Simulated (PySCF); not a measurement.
A PySCF script (with the pyscf-properties extension) for the NMR shieldings of SMILES O=[C](O)[GeH]([GeH3])[GeH3], CH8Ge3O2, on a GFN2-xTB geometry:

```python
import basis_set_exchange as bse
import numpy as np
from pyscf import gto, dft
from pyscf.prop import nmr

atoms = """
O    -1.268336   -2.356026    1.333904
C    -1.044249   -1.500422    0.524814
O    -1.623580   -1.461913   -0.680190
Ge    0.181795    0.046760    0.704562
Ge   -1.025904    1.970554   -0.059767
Ge    2.252413   -0.410926   -0.416032
H    -2.233585   -2.209721   -0.810368
H     0.454556    0.134641    2.196223
H    -2.314047    2.179670    0.680192
H    -0.266895    3.257301    0.085272
H    -1.402637    1.893378   -1.508292
H     3.244274    0.706221   -0.266107
H     2.100590   -0.608797   -1.896385
H     2.944926   -1.641195    0.090007
"""
names = dict.fromkeys(["O", "C", "Ge", "H"], "pcSseg-1")
basis = {el: gto.basis.parse(bse.get_basis(n, elements=[el], fmt="nwchem")) for el, n in names.items()}
mol = gto.M(atom=atoms, basis=basis, charge=0, verbose=0)
mf = dft.RKS(mol, xc="PBE0")
mf.grids.level = 2
mf.grids.alignment = dft.numint.BLKSIZE   # the property module wants whole blocks of grid points
mf.conv_tol = 1e-9
mf.kernel()

calc = nmr.RKS(mf)   # GIAO
C = mf.mo_coeff
Co = C[:, mf.mo_occ > 0]
resp = mf.gen_response(singlet=True, hermi=2)
def vind(x):   # induced exchange potential for any number of trial vectors
    d = np.einsum("pi,xij,qj->xpq", C, 2 * x.reshape(-1, C.shape[1], Co.shape[1]), Co, optimize=True)
    return np.einsum("xpq,pi,qj->xij", resp(d - d.transpose(0, 2, 1)), C, Co, optimize=True).ravel()
mo1, _ = nmr.rhf.solve_mo1(calc, with_cphf=vind)
sigma = calc.kernel(mo1)
for i, s in enumerate(sigma):   # ppm
    print("%2d %-2s %9.2f" % (i, mol.atom_pure_symbol(i), np.trace(s) / 3))
```

Task: What does it print?

Result: 
```
 0 O    -180.73
 1 C       3.33
 2 O      98.26
 3 Ge   1592.76
 4 Ge   1663.99
 5 Ge   1664.32
 6 H      25.20
 7 H      27.48
 8 H      28.12
 9 H      28.32
10 H      28.19
11 H      28.27
12 H      28.20
13 H      28.08
```

These numbers come from an equivalent density-fitted implementation of the same equations, which agrees with the script to about 0.01 ppm for H and up to a few tenths of a ppm for heavy atoms, so last digits may differ.

Relativistic effects, spin–orbit coupling among them, are left out; they matter for Ge and for the light atoms bonded to it.

Size and cost of the density-fitted run: 214 basis functions, 66 s wall time on 1 thread of an Arm Neoverse V1, shared host; peak memory 1.1 GiB.
